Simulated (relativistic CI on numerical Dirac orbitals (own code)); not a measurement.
Radial Dirac CI calculation of Zr¹⁰⁺.

Command:

```sh
python run_levels.py task.json out
```

Input:

```
atom Zr  Z=40  charge=10  electrons=30
nucleus A=90  rms_radius_fm=4.2694
hamiltonian dirac-coulomb  breit=off  qed=on  c_scale=2
orbitals kli  potential=per-configuration
slater_scale 1
correlation none
mixing on
grid step=0.0125 r_max=13.5
scf mixing=0.4 start=previous max_iterations=150 tolerance=2e-08 node_fill=0.05
configurations
  [Ar] 3d10 4s2
end
```

Output:

```
SCF 1: [Ar] 3d10 4s2
 iter      energy (Ha)   residual   last orbital (Ha)
    1     -3489.488511   2.15e+00     -6.81958
    2     -3521.793629   5.05e-01     -7.58867
    3     -3523.071910   9.09e-02     -7.73455
    4     -3523.136169   4.93e-02     -7.74178
    5     -3523.144903   1.07e-02     -7.71521
    6     -3523.144859   3.61e-03     -7.70577
    7     -3523.145071   1.04e-04     -7.70756
    8     -3523.145073   1.41e-05     -7.70767
    9     -3523.145073   1.22e-06     -7.70766
   10     -3523.145073   2.09e-08     -7.70766
   11     -3523.145073   3.49e-09     -7.70766
orbital energies (Ha): 2p1/2 -87.5875  2p3/2 -86.8292  3s -21.2144  3p1/2 -18.4369  3p3/2 -18.3150  3d3/2 -13.2987  3d5/2 -13.2751  4s -7.7077
configuration averages (Ha): Dirac-Coulomb, Breit, QED
  4s2                          -3523.145073    0.000000    1.085764
levels: no., configuration, term, J, E (cm-1), weight
   1 4s2                    1S   0                0.0  1.00
lowest total energy -3522.059309 Ha
end: converged
```

Against the reference input this run has: speed of light × 2, Breit term off, start potential previous. The reference run ends at -3563.697906 Ha with Breit and QED terms. With a changed speed of light or nuclear radius the levels are not those of the real ion, and the QED model is not rescaled.
